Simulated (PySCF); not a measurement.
HO2, charge -1, singlet, at a GFN2-xTB geometry (a state made from the parent by changing its charge) (in this run its highest filled SCF level lies above zero, so its values depend strongly on the basis, on diffuse functions most of all). Base run: M06L/pcseg-1 in PySCF.

Geometry (Å):
```xyz
3

O      0.6994    -0.3529     0.0157
O     -0.5511     0.3939    -0.0187
H     -1.1867    -0.3281     0.0241
```
Charge -1, spin multiplicity 1.
All else is at PySCF's defaults.
Base energy -150.85760 Eh.

Variants of this job, named by their change:

```
change                                     ΔE vs base (mEh)  grid points  electrons on the grid
-----------------------------------------  ----------------  -----------  ---------------------
base                                                  0.000        37976               18.00000
grids.radi_method = gauss_chebyshev                   0.002        37432               18.00000
grids.prune = dft.gen_grid.treutler_prune             0.025        33080               18.00000
grids.level = 4                                      -0.002        72232               18.00000
grids.radi_method = mura_knowles                      0.001        36464               18.00000
grids.level = 2                                      -0.011        27792               18.00000
grids.atom_grid = (50, 194)                           0.093        19528               17.99995
grids.level = 5                                       0.000       109496               18.00000
grids.level = 0                                     -27.685         2792               17.98816
grids.atom_grid = (150, 974)                          0.000       237904               18.00000
grids.atom_grid = (75, 302)                           0.000        43008               18.00000
```
